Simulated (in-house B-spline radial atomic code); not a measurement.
Orbital energies and mean radii along the 30-electron series, configuration [Ar] 3d10 4s2. The effective charge is n√(-2ε), a non-relativistic measure. Computed with an all-electron radial atomic-structure program (B-spline basis): Dirac-Hartree-Fock, average of the configuration, finite nuclei.

For ions that NIST doesn't list, the configuration is carried over from the isoelectronic series.

```csv
ion,Z,energy of 3p3/2 (Eh),mean radius of 3p3/2 (bohr),energy of 3p1/2 (Eh),mean radius of 3p1/2 (bohr),effective charge of 3p3/2
Fl84+,114,-506.86,0.1162,-619.85,0.093685,95.517
Mc85+,115,?,?,?,?,?
Lv86+,116,?,?,?,?,?
Ts87+,117,-541.37,0.11243,-673.78,0.088884,98.715
Og88+,118,-553.16,0.11122,-692.77,0.087312,99.784
```

**Question.** Fill in the row of Mc85+.

**Answer.** energy of 3p3/2 (Eh): -518.23; mean radius of 3p3/2 (bohr): 0.11492; energy of 3p1/2 (Eh): -637.34; mean radius of 3p1/2 (bohr): 0.09207; effective charge of 3p3/2: 96.582.

**Question.** Fill in the row of Lv86+.

**Answer.** energy of 3p3/2 (Eh): -529.73; mean radius of 3p3/2 (bohr): 0.11366; energy of 3p1/2 (Eh): -655.31; mean radius of 3p1/2 (bohr): 0.09047; effective charge of 3p3/2: 97.648.

**Question.** How does the screening of 3p3/2 change?

**Answer.** Z less the effective charge goes from 18.48 at Z = 114 to 18.22 at Z = 118.

Cost: 5 timed runs behind this took 0.46 to 0.89 s of wall time each (median 0.56 s), on one thread (processor not recorded).
